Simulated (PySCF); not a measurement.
Job file and geometry (Å, from GFN2-xTB) of an NMR shielding run on SMILES [C@H](CC)(N)[CH2][GeH3], C₄H₁₃GeN, GIAO PBE0/pcSseg-1 NMR shielding, non-relativistic, gas phase in PySCF 2.14.0, density-fitted response routines; density fitting, a coarse starting grid and PySCF grid level 2 are the driver's defaults:

```
$ OMP_NUM_THREADS=1 python probes_run.py task.json out

{"job": {"kind": "nmr", "xc": "PBE0", "basis": "pcSseg-1"}, "charge": 0, "multiplicity": 1}
C     -2.572008    -0.464138     0.090842
C     -1.371664     0.117912    -0.648512
C     -0.116446     0.215956     0.227731
N      0.391147    -1.065384     0.703562
C      1.045077     0.877339    -0.501436
Ge     2.670345     0.439784     0.533437
H     -2.392554    -1.498779     0.378683
H     -2.781258     0.113274     0.989153
H     -3.455194    -0.441375    -0.543446
H     -1.146655    -0.500369    -1.522812
H     -1.619071     1.119680    -1.007013
H     -0.351037     0.807239     1.120525
H     -0.261588    -1.501410     1.346493
H      0.505225    -1.692322    -0.088181
H      1.131033     0.471351    -1.511084
H      0.888380     1.950714    -0.598231
H      3.199272    -0.924137     0.249557
H      3.777884     1.394317     0.163538
H      2.449308     0.589596     1.997999
```

Question: Write the output of this run.

Answer: 
```
coarse grid: 65392 points
cycle   1  E = -2291.1396256250  dE = -2.676e-01  |g| = 9.247e-01  |ddm| = 3.753e+00
cycle   2  E = -2291.1130252814  dE =  2.660e-02  |g| = 9.367e-01  |ddm| = 1.062e+00
cycle   3  E = -2291.2204301754  dE = -1.074e-01  |g| = 9.708e-02  |ddm| = 6.614e-01
cycle   4  E = -2291.2221713099  dE = -1.741e-03  |g| = 3.544e-02  |ddm| = 1.137e-01
cycle   5  E = -2291.2224383710  dE = -2.671e-04  |g| = 6.186e-03  |ddm| = 3.446e-02
cycle   6  E = -2291.2224465972  dE = -8.226e-06  |g| = 1.074e-03  |ddm| = 7.630e-03
final grid: 138704 points
cycle   7  E = -2291.2224599589  dE = -3.262e-08  |g| = 1.238e-03  |ddm| = 3.377e-03
cycle   8  E = -2291.2224597491  dE =  2.098e-07  |g| = 1.629e-03  |ddm| = 2.628e-03
cycle   9  E = -2291.2224603087  dE = -5.596e-07  |g| = 1.166e-04  |ddm| = 1.384e-03
cycle  10  E = -2291.2224603116  dE = -2.907e-09  |g| = 2.262e-05  |ddm| = 1.329e-04
cycle  11  E = -2291.2224603117  dE = -9.049e-11  |g| = 3.042e-06  |ddm| = 2.000e-05
converged SCF energy = -2291.2224603117

GIAO shielding tensors (ppm)
atom      isotropic    diamagn.    paramagn.     s11        s22        s33       span
  0 C      172.707     246.618     -73.911    160.091    170.397    187.633     27.542
  1 C      147.030     248.104    -101.074    128.662    141.944    170.484     41.822
  2 C      131.981     247.250    -115.270    118.834    131.508    145.600     26.765
  3 N      205.854     319.111    -113.258    184.180    198.813    234.568     50.388
  4 C      162.136     249.840     -87.704    130.130    160.140    196.138     66.007
  5 Ge    1579.926    2752.821   -1172.895   1506.831   1559.698   1673.250    166.418
  6 H       30.608      30.619      -0.011     25.943     30.209     35.673      9.730
  7 H       30.986      29.972       1.014     26.571     29.003     37.384     10.813
  8 H       30.463      27.847       2.617     25.695     27.521     38.174     12.479
  9 H       30.942      32.653      -1.711     26.584     31.468     34.773      8.189
 10 H       29.912      32.005      -2.092     24.406     30.266     35.065     10.659
 11 H       29.470      33.946      -4.477     26.001     29.054     33.354      7.352
 12 H       29.982      34.048      -4.066     23.145     27.312     39.488     16.343
 13 H       32.106      34.753      -2.647     27.643     29.143     39.532     11.889
 14 H       30.614      31.994      -1.380     26.079     30.533     35.230      9.151
 15 H       30.293      31.228      -0.935     24.547     29.168     37.163     12.617
 16 H       27.954      28.843      -0.889     20.651     24.154     39.058     18.408
 17 H       28.263      28.133       0.130     21.542     22.356     40.891     19.349
 18 H       28.166      28.848      -0.683     21.079     24.159     39.259     18.179
```

Relativistic effects, spin–orbit coupling among them, are left out; they matter for Ge and for the light atoms bonded to it.

Size and cost of the density-fitted run: 191 basis functions, 62 s wall time on 1 thread of an Intel Xeon, shared host; peak memory 0.78 GiB.
